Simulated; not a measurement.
Species: Md LXVII. Configuration: [Ar] 3d10 4s2 4p5 (the NIST ground configuration). Calculated with a radial shooting solver on a logarithmic mesh with Libxc functionals: Dirac Kohn-Sham, PBE, spin-unpolarised, spherical densities, finite nucleus; open shells fill j = l - 1/2 first; Fermi nuclear charge, rms radius 5.89 fm (estimated from 0.836 A^(1/3) + 0.57 fm).

Radial electron density D(r) = 4 pi r^2 rho(r):

```
   r/bohr * D(r) (the largest magnitude, 194, reaches the edge; | marks zero)
 0.001831 |                    *
 0.002309 |                          *
 0.002935 |                               *
 0.003701 |                                     *
 0.004705 |                                          *
 0.005981 |                                             *
 0.007543 |                                              *
 0.009589 |                                             *
  0.01209 |                                          *
  0.01537 |                                        *
  0.01954 |                                          *
  0.02465 |                                               *
  0.03133 |                                                      *
  0.03951 |                                                      *
  0.05023 |                                               *
  0.06386 |                                         *
  0.08053 |                                            *
   0.1024 |                                                  *
   0.1291 |                                          *
   0.1641 |                         *
    0.207 |               *
   0.2631 |           *
   0.3345 |     *
   0.4218 | *
   0.5363 *
   0.6763 *
```

D(r) has 3 maxima, at r = 0.00731, 0.0356, 0.103 bohr, and minima at 0.0157, 0.0665 bohr, inside which lie 2.13, 10.80 electrons.

Cost: the run behind this needed 0.08 s (wall time) on one thread (processor not recorded).
